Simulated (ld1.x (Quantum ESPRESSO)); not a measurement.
## Building the PAW potential for chromium (PBE, scalar-relativistic).

The input file (ld1.x (Quantum ESPRESSO) 7.5):

```
&input
   title='Cr', zed=24., rel=1, dft='PBE', iswitch=3,
   config='[Ar] 3d3 4s0 4p0',
   nld=3, rlderiv=1.65, eminld=-10.0, emaxld=5.0, deld=0.04
 /
 &inputp
   pseudotype=3, lpaw=.true., tm=.true., lloc=-1, rcloc=1.00,
   nlcc=.true., new_core_ps=.true.,
   which_augfun='PSQ', rmatch_augfun_nc=.true.,
   file_pseudopw='Cr.UPF', file_wfcaegen='ae.wfc', file_wfcncgen='nc.wfc', file_beta='beta', file_chi='chi', file_wfcusgen='us.wfc'
 /
6
3S  1  0   2.00   0.00  1.15  1.30  0.0
4S  2  0   0.00   0.00  1.15  1.30  0.0
3P  2  1   6.00   0.00  1.25  1.35  0.0
4P  3  1   0.00   0.00  1.25  1.35  0.0
3D  3  2   3.00   0.00  1.25  1.50  0.0
3D  3  2   0.00   0.85  1.25  1.50  0.0
 &test
   configts(1)='3s2 3p6 3d3 4s0 4p0'
 /
```

Command:

```bash
ld1.x < Cr.in > Cr.out
```

The program printed (shortened: banner, matrices, multipoles, cross overlaps and the repeated all-electron block are left out):

```
Program LD1 v.7.5
     --------------------------- All-electron run ----------------------------

     Cr
     scalar relativistic calculation

     atomic number is 24.00
     dft =PBE   lsd =0 sic =0 latt =0  beta=0.20 tr2=1.0E-14
     Exchange-correlation= PBE
                           (   1   4   3   4   0   0   0)
     mesh =1183 r(mesh) =  99.18097 a.u. xmin = -7.00 dx = 0.01250
     1 Ry =  13.60569312 eV, c = 137.03599908

     n l     nl                  e(Ry)          e(Ha)          e(eV)
     1 0     1S 1( 2.00)      -435.1553      -217.5777     -5920.5897
     2 0     2S 1( 2.00)       -52.0102       -26.0051      -707.6343
     2 1     2P 1( 6.00)       -44.1806       -22.0903      -601.1072
     3 0     3S 1( 2.00)        -8.2842        -4.1421      -112.7127
     3 1     3P 1( 6.00)        -6.1549        -3.0775       -83.7420
     3 2     3D 1( 3.00)        -2.8753        -1.4377       -39.1208
     4 0     4S 1( 0.00)        -2.1308        -1.0654       -28.9915
     4 1     4P 1( 0.00)        -1.6650        -0.8325       -22.6541

     final scf error:  7.3E-15 reached in  20 iterations

     Etot =   -2097.111372 Ry,   -1048.555686 Ha,  -28532.653769 eV

     Ekin =    2118.531115 Ry,    1059.265558 Ha,   28824.084223 eV
     Encl =   -4944.291719 Ry,   -2472.145859 Ha,  -67270.515838 eV
     Eh   =     823.731487 Ry,     411.865743 Ha,   11207.437824 eV
     Exc  =     -95.082255 Ry,     -47.541127 Ha,   -1293.659979 eV

     normalization and overlap integrals

     s(1S/1S) =  1.000000  <r> =   0.0636  <r2> =    0.0054  r(max) =   0.0417
     s(2S/2S) =  1.000000  <r> =   0.2931  <r2> =    0.1015  r(max) =   0.2428
     s(2P/2P) =  1.000000  <r> =   0.2599  <r2> =    0.0831  r(max) =   0.1988
     s(3S/3S) =  1.000000  <r> =   0.8879  <r2> =    0.9074  r(max) =   0.7764
     s(3P/3P) =  1.000000  <r> =   0.9381  <r2> =    1.0318  r(max) =   0.7862
     s(3D/3D) =  1.000000  <r> =   1.1076  <r2> =    1.5322  r(max) =   0.7961
     s(4S/4S) =  1.000000  <r> =   2.4212  <r2> =    6.5953  r(max) =   2.1912
     s(4P/4P) =  1.000000  <r> =   2.7504  <r2> =    8.5421  r(max) =   2.4829

     ------------------------ End of All-electron run ------------------------

     --------------------- Generating PAW atomic setup --------------------

      Generating local potential from pseudized AE potential:
      Matching radius rcloc =   1.0000

      Local pseudo, rcloc= 0.997 Estimated cut-off energy=    23.77 Ry

      Computing core charge for nlcc:

       r > 0.45 : true rho core
      Core charge pseudized with two Bessel functions
      Integrated core pseudo-charge :   6.72
      Wfc-us  3S rcutus= 1.313  Estimated cut-off energy=    30.62 Ry
      Wfc-us  4S rcutus= 1.313  Estimated cut-off energy=    60.97 Ry
      Wfc-us  3P rcutus= 1.346  Estimated cut-off energy=    45.60 Ry
      Wfc-us  4P rcutus= 1.346  Estimated cut-off energy=    82.28 Ry
      Wfc-us  3D rcutus= 1.487  Estimated cut-off energy=    52.55 Ry
      Wfc-us  3D rcutus= 1.487  Estimated cut-off energy=    95.80 Ry

     Required augmentation: PSQ   radius:    1.500000

     Q pseudized with Bessel functions
     Expected ecutrho=     271.8392 due to l1=  2   l2=  2

     Estimated PAW energy = -243.578181 Ryd

     ------------------- End of pseudopotential generation -------------------

     Computing logarithmic derivative in   1.65403
     Computing logarithmic derivative in   1.65403
     Computing the partial wave expansion
     R is outside the sphere for l=    0 j= 0.00
     R is outside the sphere for l=    0 j= 0.00
     R is outside the sphere for l=    1 j= 0.00
     R is outside the sphere for l=    1 j= 0.00
     R is outside the sphere for l=    2 j= 0.00
     R is outside the sphere for l=    2 j= 0.00

     ---------------------- Testing the pseudopotential ----------------------

     Cr
     scalar relativistic calculation

     atomic number is 24.00   valence charge is 14.00
     dft = SLA  PW   PBX  PBC   lsd =0 sic =0 latt =0  beta=0.20 tr2=1.0E-14
     mesh =1183 r(mesh) =  99.18097 xmin = -7.00 dx = 0.01250

     n l     nl             e AE (Ry)        e PS (Ry)    De AE-PS (Ry)
     1 0     3S   1( 2.00)       -8.28423       -8.28423        0.00000
     2 1     3P   1( 6.00)       -6.15492       -6.15493        0.00001
     3 2     3D   1( 3.00)       -2.87533       -2.87534        0.00001
     2 0     4S   1( 0.00)       -2.13084       -2.13083       -0.00000
     3 1     4P   1( 0.00)       -1.66504       -1.66503       -0.00002

     eps = 2.2E-15  iter =  3

     Etot =   -2097.111372 Ry,   -1048.555686 Ha,  -28532.653769 eV
     Etotps =  -243.578207 Ry,    -121.789104 Ha,   -3314.050340 eV

     Ekin =     195.938722 Ry,      97.969361 Ha,    2665.882129 eV
     Encl =    -457.225499 Ry,    -228.612750 Ha,   -6220.869828 eV
     Ehrt =     112.790815 Ry,      56.395408 Ha,    1534.597221 eV
     Ecxc =     -95.082246 Ry,     -47.541123 Ha,   -1293.659862 eV
     (Ecc =     -29.971683 Ry,     -14.985842 Ha,    -407.785523 eV)

     ---------------------- End of pseudopotential test ----------------------
```

The ghost test of this file was not conclusive. Its overlap operator is not positive definite in a basis up to 400 Ry (lowest eigenvalue s -0.18, p -0.03), so the file is unfit for use: the generalised eigenproblem breaks down once the basis is large enough, and its test numbers describe a broken file.

Generation and configuration tests took about 0.95 s on one core of a shared server CPU.

Transferability test of the new file with ld1.x, input:

```
&input
   title='Cr', zed=24., rel=1, dft='PBE', iswitch=2,
   config='[Ar] 3d3 4s0 4p0'
 /
 &test
   file_pseudo='Cr.UPF', nconf=8,
   configts(1)='3s2 3p6 3d3 4s0 4p0',
   configts(2)='3s2 3p6 3d5 4s1 4p0',
   configts(3)='3s2 3p6 3d5 4s0 4p0',
   configts(4)='3s2 3p6 3d4 4s0 4p0',
   configts(5)='3s2 3p6 3d2 4s0 4p0',
   configts(6)='3s2 3p6 3d4 4s1 4p1',
   configts(7)='3s2 3p5 3d5 4s1 4p0',
   configts(8)='3s2 3p6 3d4 4s1 4p0'
 /
```

```bash
ld1.x < Cr.test.in > Cr.test.out
```

Pseudopotential blocks of its output, shortened (energy terms left out):

```
     ---------------------- Testing the pseudopotential ----------------------

     n l     nl             e AE (Ry)        e PS (Ry)    De AE-PS (Ry)
     1 0     3S   1( 2.00)       -8.28423       -8.28423        0.00000
     2 1     3P   1( 6.00)       -6.15492       -6.15493        0.00001
     3 2     3D   1( 3.00)       -2.87533       -2.87534        0.00001
     2 0     4S   1( 0.00)       -2.13084       -2.13083       -0.00000
     3 1     4P   1( 0.00)       -1.66504       -1.66503       -0.00002

     eps = 2.2E-15  iter =  3

     Etot =   -2097.111372 Ry,   -1048.555686 Ha,  -28532.653769 eV
     Etotps =  -243.578207 Ry,    -121.789104 Ha,   -3314.050340 eV

     ---------------------- End of pseudopotential test ----------------------
```

The test run then stopped with an error in new_paw_hamiltonian: “negative rho”.
